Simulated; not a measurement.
NaC4⁺ (the lowest singlet isomer of a short search), 5 atoms. Hardware: 4 threads of AMD EPYC 9R45 on a shared host.

Correlated methods freeze 5 core orbitals; core or outer-core shells of Na are correlated, in sets that lack core-valence functions.

Q: How many basis functions does each of these runs have, and roughly what does it cost? PBE0-D4/def2-TZVP, charge 1 singlet, energy and forces, from earlier orbitals; CAM-B3LYP-D4/def2-TZVP, charge 1 triplet, energy, from earlier orbitals; HF/def2-TZVP, charge 1 triplet, energy, from earlier orbitals; r2SCAN-D4/def2-TZVP, charge 1 unrestricted singlet, energy, from earlier orbitals; r2SCAN-D4/def2-TZVP, charge 0 doublet at the geometry of the charge 1 singlet, energy, from earlier orbitals; BLYP-D4/def2-TZVP, charge 1 singlet, energy, from earlier orbitals; PBE0-D4/def2-SVP, charge 1 triplet, energy with a search over starts; HF/def2-TZVP, charge 1 quintet, energy, from earlier orbitals; RPA@PBE/def2-TZVP, charge 1 quintet, energy, from earlier orbitals; PBE with 35 % exact exchange/def2-TZVP, charge 1 singlet, energy, from earlier orbitals; PBE-D4/def2-TZVP, charge 1 quintet, energy, from earlier orbitals; PBE0-D4/def2-SVP, charge 1 unrestricted singlet, energy with a search over starts.

A: Other jobs shared the machine, so times can vary by a factor of up to 3. A dash marks memory too small to be measured apart from the calling script's.

| run | functions | fitting or Cholesky vectors | wall time | peak host memory (GiB) |
| --- | --- | --- | --- | --- |
| BLYP-D4/def2-TZVP, charge 1 singlet, energy, from earlier orbitals | 156 | 997 | 0.45 s | – |
| PBE with 35 % exact exchange/def2-TZVP, charge 1 singlet, energy, from earlier orbitals | 156 | 1098 | 0.5 s | – |
| PBE0-D4/def2-SVP, charge 1 triplet, energy with a search over starts | 71 | 723 | 0.55 s | – |
| PBE0-D4/def2-TZVP, charge 1 singlet, energy and forces, from earlier orbitals | 156 | 1006 | 0.6 s | – |
| HF/def2-TZVP, charge 1 quintet, energy, from earlier orbitals | 156 | 1252 | 0.6 s | – |
| PBE-D4/def2-TZVP, charge 1 quintet, energy, from earlier orbitals | 156 | 997 | 0.75 s | – |
| PBE0-D4/def2-SVP, charge 1 unrestricted singlet, energy with a search over starts | 71 | 722 | 0.85 s | – |
| HF/def2-TZVP, charge 1 triplet, energy, from earlier orbitals | 156 | 1252 | 0.85 s | – |
| RPA@PBE/def2-TZVP, charge 1 quintet, energy, from earlier orbitals | 156 | 1085 | 1.1 s | – |
| r2SCAN-D4/def2-TZVP, charge 0 doublet at the geometry of the charge 1 singlet, energy, from earlier orbitals | 156 | 997 | 1.2 s | – |
| CAM-B3LYP-D4/def2-TZVP, charge 1 triplet, energy, from earlier orbitals | 156 | 997 | 1.2 s | – |
| r2SCAN-D4/def2-TZVP, charge 1 unrestricted singlet, energy, from earlier orbitals | 156 | 997 | 1.3 s | – |
